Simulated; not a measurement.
`F[CH2][ZnH]` + `NCBF` → `[NH2][Zn][CH2]F` + `CBF`  (redistribution)

Program: an electronic-structure code. Geometries: PBE0-D4/def2-TZVP. ΔE: electronic, gas phase. CCSD(T)/CBS is the MP2 limit (def2-TZVPP, def2-QZVPP) plus CCSD(T) − MP2 in def2-TZVPP, frozen cores. This one scheme is used for every species. DFT in def2-TZVPP. Scalar relativity is left out up to krypton. One conformer a species, not always the lowest.

`F[CH2][ZnH]`:

Cartesian coordinates in Å:
```
F 1.142 -0.240 1.254
C 0.346 -0.588 0.152
Zn -0.706 0.984 -0.406
H -0.281 -1.433 0.455
H 1.017 -0.950 -0.634
H -1.518 2.227 -0.822
```

`NCBF`:

```xyz
9

N     0.375   -1.277    0.141
C    -0.293   -0.024    0.427
B    -0.270    1.023   -0.722
F     0.518    0.840   -1.773
H     0.583   -1.798    0.981
H     1.241   -1.129   -0.358
H     0.102    0.530    1.305
H    -1.346   -0.203    0.686
H    -0.909    2.038   -0.687
```

`[NH2][Zn][CH2]F`:

Cartesian coordinates in Å:
```
N -0.485 2.096 -0.050
Zn -0.105 0.321 -0.033
C 0.211 -1.606 -0.093
F 1.288 -1.952 0.731
H -0.860 2.530 0.781
H 0.165 2.737 -0.480
H 0.447 -1.951 -1.105
H -0.660 -2.175 0.249
```

`CBF`:

```xyz
7

C    -0.095    0.529    0.430
B     0.111   -0.668   -0.538
F     1.197   -0.743   -1.296
H     0.713    1.261    0.408
H    -0.212    0.157    1.454
H    -1.040    1.033    0.198
H    -0.675   -1.569   -0.655
```

CCSD(T)/CBS gives -28.0 kcal/mol.

Question: Another level gave -26.2 kcal/mol. Which?
A. revPBE-D4/def2-TZVPP
B. B2PLYP/def2-TZVPP
C. revPBE/def2-TZVPP
D. MP2/def2-TZVPP

Answer: C. revPBE -26.2, MP2/def2-TZVPP -29.3, revPBE-D4 -24.3, B2PLYP -27.6 kcal/mol.

Question: What do rigid-rotor, harmonic-oscillator terms from PBE0-D4/def2-TZVP frequencies (298.15 K, 1 bar) make of the CCSD(T)/CBS value? (Estimate.)

Answer: The calculation gave: ΔZPE = +0.1 kcal/mol, ΔH = -27.2 kcal/mol, ΔS = 27 J/(mol·K), ΔG = -29.1 kcal/mol.

Largest T1 diagnostic among the species: 0.015.

At CCSD(T), def2-SVP lies +5.6 kcal/mol from the extrapolated value and def2-TZVPP +1.1 kcal/mol. From r2SCAN to r2SCAN0 (25 % exact exchange), in def2-TZVPP and without D4, ΔE moves by +0.8 kcal/mol. In def2-TZVPP, CCSD(T) changes the Hartree–Fock value by −2.9 kcal/mol (the triples alone add −0.4 kcal/mol) and MP2 by −5.4 kcal/mol.

Wall times of runs on species here (6 to 9 atoms): revPBE-D4/def2-TZVPP single point (4 runs), 1.1 to 2.2 s each; PBE-D4/def2-TZVPP single point (4 runs), 2.5 to 3.1 s each; PBE0-D4/def2-TZVPP single point (4 runs), 1.7 to 3 s each; MP2/def2-QZVPP single point, 19 s; PBE0-D4/def2-TZVP relaxation (4 runs), 18 s to 2.4 min each; PBE0-D4/def2-TZVP vibrational analysis (4 runs), 48 s to 2 min each. They ran on 2 threads of various AMD EPYC, Arm Neoverse and Intel Xeon processors. The hosts were shared, so the times are rough. The program was a development build.
